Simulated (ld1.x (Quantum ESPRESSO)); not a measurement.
Pseudopotential generation for curium: RRKJ, PBEsol, scalar-relativistic.

Input for ld1.x (Quantum ESPRESSO) 7.5:

```
&input
   title='Cm', zed=96., rel=1, dft='PBESOL', iswitch=3,
   config='[Rn] 5f7 6d1 7s1 7p0',
   nld=4, rlderiv=3.20, eminld=-7.0, emaxld=5.0, deld=0.02
 /
 &inputp
   pseudotype=2, tm=.false., lloc=-1, rcloc=2.45,
   nlcc=.true., new_core_ps=.true., rcore=0.75,
   file_pseudopw='Cm.UPF', file_wfcaegen='ae.wfc', file_wfcncgen='nc.wfc', file_beta='beta', file_chi='chi'
 /
4
6S  1  0   2.00   0.00  2.00  2.00  0.0
6P  2  1   6.00   0.00  1.55  1.55  0.0
6D  3  2   1.00   0.00  2.95  2.95  0.0
5F  4  3   7.00   0.00  1.35  1.35  0.0
 &test
   configts(1)='5f7 6s2 6p6 6d1 7s1 7p0'
 /
```

Command:

```bash
ld1.x < Cm.in > Cm.out
```

Output (shortened: banner, matrices, multipoles, cross overlaps and the repeated all-electron block are left out):

```
[... start of the log left out ...]
     s(5D/5D) =  1.000000  <r> =   0.8044  <r2> =    0.7346  r(max) =   0.7303
     s(4F/4F) =  1.000000  <r> =   0.3275  <r2> =    0.1250  r(max) =   0.2653
     s(6P/6P) =  1.000000  <r> =   1.6782  <r2> =    3.1719  r(max) =   1.4891
     s(5F/5F) =  1.000000  <r> =   1.2252  <r2> =    1.8477  r(max) =   0.9145
     s(6D/6D) =  1.000000  <r> =   2.8143  <r2> =    9.2886  r(max) =   2.1938
     s(7S/7S) =  1.000000  <r> =   3.5221  <r2> =   13.9013  r(max) =   3.1132
     s(7P/7P) =  1.000000  <r> =   4.8272  <r2> =   26.1732  r(max) =   4.2024

     ------------------------ End of All-electron run ------------------------

     --------------------- Generating NC pseudopotential ---------------------

      Generating local potential from pseudized AE potential:
      Matching radius rcloc =   2.4500

      Local pseudo, rcloc= 2.425 Estimated cut-off energy=     4.12 Ry

      Computing core charge for nlcc:

       r > 0.76 : true rho core
      Core charge pseudized with two Bessel functions
      Integrated core pseudo-charge :  29.87

      Wfc   6S  rcut= 1.985  Estimated cut-off energy=       34.12 Ry
      This function has    0 nodes for 0 < r <    1.985

      Wfc   6P  rcut= 1.546  Estimated cut-off energy=       73.06 Ry
     l=   1 Node at 0.50190311
      This function has    1 nodes for 0 < r <    1.546

 %%%%%%%%%%%%%%%%%%%%%%%%%%%%%%%%%%%%%%%%%%%%%%%%%%%%%%%%%%%%%%%%%%%%%%%%%%%%%%
     Error in routine compute_phi (1):
     phi has nodes before r_c
 %%%%%%%%%%%%%%%%%%%%%%%%%%%%%%%%%%%%%%%%%%%%%%%%%%%%%%%%%%%%%%%%%%%%%%%%%%%%%%

     stopping ...
```

The run stopped because the RRKJ expansion in Bessel functions gave a pseudo-wave with a node inside its radius.

The run took about 0.15 s on one core of a shared server CPU.
